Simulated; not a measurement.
These are the eigenvalues of the occupied orbitals of an atom or ion with whole-number occupations (eV). Calculated with a radial shooting solver on a logarithmic mesh with Libxc functionals: non-relativistic Kohn-Sham, PBE, spin-polarised, spherical densities, point nucleus.

orbital  eigenvalue
1s down   -119500.0
1s up     -119500.0
2s up     -21115.95
2s down   -21115.88
2p up     -20489.73
2p down   -20489.69
3s up     -5500.024
3s down   -5499.143
3p up     -5187.915
3p down   -5187.104
3d up     -4604.667
3d down   -4604.067
4s up     -1479.140
4s down   -1478.813
4p up     -1330.700
4p down   -1330.350
4d up     -1052.762
4d down   -1052.342
4f up     -664.2539
4f down   -663.5849
5s up     -359.9117
5s down   -357.2451
5p up     -299.2156
5p down   -296.4784
5d up     -191.2086
5d down   -188.3609
6s up      -81.9889
6s down    -80.4938
6p up      -64.0206
6p down    -62.8348
5f up      -62.2605
5f down    -59.5551

Which element is it, and in what charge state? The configuration may be excited. Open shells, if any, are filled with parallel spins first.

Answer. Z = 100, fermium, charge +4: Fm4+ in [Rn] 5f10. The list shows which subshells hold electrons but not how many an open one holds; the 1s level, -4391.5 hartree, gives Z - s = 93.7 by -(Z - s)^2/2, which with screening narrows Z to a few neighbours, and the depths of the outer levels then fix element, charge and occupations together.

The calculation behind this took 0.27 s on one thread (processor not recorded).
